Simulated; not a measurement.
All-electron atom: Mo11+ in [Ar] 3d10 4s2 4p1 (the NIST ground configuration). All-electron calculation, Dirac Kohn-Sham, PBE, spin-unpolarised, spherical densities, finite nucleus; open shells fill j = l - 1/2 first; Fermi nuclear charge, rms radius 4.4091 fm. Program: a radial shooting solver on a logarithmic mesh with Libxc functionals.

Normalised radial functions P(r) = r R(r) (large component), r in bohr:

```
   r/bohr * 3p3/2, o 3d3/2 (the largest magnitude, 1.64, reaches the edge; | marks zero, & curves that meet)
 0.002888                             &
 0.003731                             &
 0.004781                             &
 0.006127                             &
 0.007914                             o*
  0.01014                             o*
   0.0131                             o *
  0.01679                             o  *
  0.02169                             o   *
  0.02779                             o     *
   0.0359                             |o       *
    0.046                             | o        *
  0.05942                             |  o          *
  0.07614                             |    o         *
  0.09836                             |       o     *
    0.126                             |         * o
   0.1615                             | *              o
   0.2086                   *         |                     o
   0.2674        *                    |                        o
   0.3454  *                          |                         o
   0.4426   *                         |                      o
   0.5717          *                  |                o
   0.7326                  *          |         o
   0.9464                         *   |    o
    1.213                            *| o
    1.567                             &
    2.007                             &
    2.593                             &
    3.323                             &
```

3p3/2: eigenvalue -583.29 eV, 1 radial node at r = 0.168 bohr, <r> = 0.430 bohr, 90 % of the charge inside 0.649 bohr. 3d3/2: eigenvalue -433.08 eV, 0 radial nodes, <r> = 0.407 bohr, 90 % of the charge inside 0.648 bohr.

The calculation behind this took 0.1 s on one thread (processor not recorded).
